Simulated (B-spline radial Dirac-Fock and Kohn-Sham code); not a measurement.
## Scattering functions of At⁶⁶⁺

System: astatine as At⁶⁶⁺ in the configuration [Ar] 3d1.

Input file task.json (cfg lists n, l and occupation; rrms is the nuclear radius in fm):

```json
{"items": [{
  "Z": 85,
  "q": 66,
  "cfg": [[1, 0, 2], [2, 0, 2], [2, 1, 6], [3, 0, 2], [3, 1, 6], [3, 2, 1]],
  "A": 210,
  "rrms": 5.5391,
  "do": ["scatter"],
  "s": [0.0, 0.07, 0.09, 0.11, 0.13, 0.16, 0.19, 0.24, 0.29, 0.35, 0.42, 0.51, 0.62, 0.75, 0.91, 1.1, 1.33, 1.62, 1.96, 2.38, 2.88, 3.49, 4.23],
  "pz": [0, 0.1, 0.2, 0.3, 0.4, 0.5, 0.6, 0.8, 1.0, 1.2, 1.4, 1.6, 1.8, 2.0, 2.5, 3.0, 4.0, 5.0, 7.0, 10.0, 15.0, 20.0, 30.0, 40.0, 60.0, 100.0],
  "hv_scatter": [1000, 10000, 30000, 50000, 100000, 200000, 500000, 1000000]
}]}
```

Command: `python xray_run.py task.json out`

Method: relativistic Hartree-Fock (Dirac-Fock) wave functions, averaged over the configuration. Computed with a B-spline atomic structure program. f₀ is the Fourier transform of the spherical electron density, S the Waller-Hartree incoherent function, and s = sin θ/λ.

| s (Å⁻¹) | f₀ | S |
| --- | --- | --- |
| 0 | 19.000 | 0.000 |
| 0.07 | 18.990 | 0.011 |
| 0.09 | 18.983 | 0.018 |
| 0.11 | 18.975 | 0.027 |
| 0.13 | 18.965 | 0.037 |
| 0.16 | 18.947 | 0.057 |
| 0.19 | 18.925 | 0.080 |
| 0.24 | 18.881 | 0.127 |
| 0.29 | 18.827 | 0.185 |
| 0.35 | 18.748 | 0.268 |
| 0.42 | 18.639 | 0.383 |
| 0.51 | 18.472 | 0.559 |
| 0.62 | 18.227 | 0.812 |
| 0.75 | 17.886 | 1.162 |
| 0.91 | 17.395 | 1.655 |
| 1.1 | 16.726 | 2.309 |
| 1.33 | 15.820 | 3.165 |
| 1.62 | 14.586 | 4.284 |
| 1.96 | 13.101 | 5.569 |
| 2.38 | 11.352 | 7.031 |
| 2.88 | 9.560 | 8.534 |
| 3.49 | 7.908 | 10.025 |
| 4.23 | 6.599 | 11.419 |

f₀ starts at the number of electrons, 19, and has fallen to half at s ≈ 2.90 Å⁻¹. The sum of ⟨r²⟩ over the electrons is 0.2817 bohr².
